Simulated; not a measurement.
Several starts with the same atoms were relaxed. Si(OH)4, drawn as O[Si](O)(O)O. Multiplicity 1 throughout.

Start A:

```xyz
9

O      0.6754     1.0681    -0.8388
Si    -0.0514    -0.1241    -0.0091
O     -1.1133     0.5857     0.9956
O     -0.7036    -1.1265    -1.1100
O      0.9280    -1.0290     0.9182
H      0.9113     1.8666    -0.3751
H     -0.7839     1.2031     1.6418
H     -1.3553    -0.7799    -1.7122
H      1.4927    -1.6639     0.4897
```
Charge 0, spin multiplicity 1.

Level of theory: B3LYP (VWN5)/def2-TZVP, restricted.

```
                                                          start                                                                                                            first stationary point  final structure  point group; torsions O1-Si2-O3-H7, O1-Si2-O4-H8 (°)  ΔE (kcal/mol)
-  ------------------------------------------------------------  --------------------------------------------------------------------------------------------------------------------------------  ---------------  ----------------------------------------------------  -------------
A  torsions set: O1-Si2-O3-H7 = -60 deg, O1-Si2-O4-H8 = -60 deg                                                                                                                           minimum       same bonds                                         S4; -161, -38            0.0
B   torsions set: O1-Si2-O3-H7 = 60 deg, O1-Si2-O4-H8 = 120 deg                                                                                                                           minimum       same bonds                                           S4; 72, 166            2.1
C                         flat 2D drawing taken as the geometry  first-order saddle (C2v; mode on H/O; against the end: O–Si 1.66/1.70 against 1.64 Å; sorted bond angles differing by up to 62°)       same bonds                                            S4; 37, 81            0.0
D   torsions set: O1-Si2-O3-H7 = 120 deg, O1-Si2-O4-H8 = 60 deg                                                                                                                           minimum       same bonds                                            C1; 76, -1            1.8
E     torsions set: O1-Si2-O3-H7 = 0 deg, O1-Si2-O4-H8 = 90 deg                                                                                                                 very flat minimum       same bonds                                             Cs; 68, 0            1.8
F   torsions set: O1-Si2-O3-H7 = -60 deg, O1-Si2-O4-H8 = 60 deg                                                                                                                           minimum       same bonds                                         S4; -161, -37            0.0
G                       reference geometry (rough xTB geometry)                                                                                                                           minimum       same bonds                                         S4; -161, -37            0.0
```

A symmetric start tends to keep its symmetry and may stop on a saddle point; such points were followed down their imaginary modes. ΔE is the electronic energy of the final structure above the lowest one found. Bonds are judged by distance (1.2 times the sum of covalent radii, 1.32 for bridging hydrogen, 1.5 where pieces are held stiffly; atoms across a flat four-ring of two O, N, S or halogen bridges, and doubly bridged s-block atoms, are not joined). An optimiser finds the nearest stationary point, so a lower structure may exist.
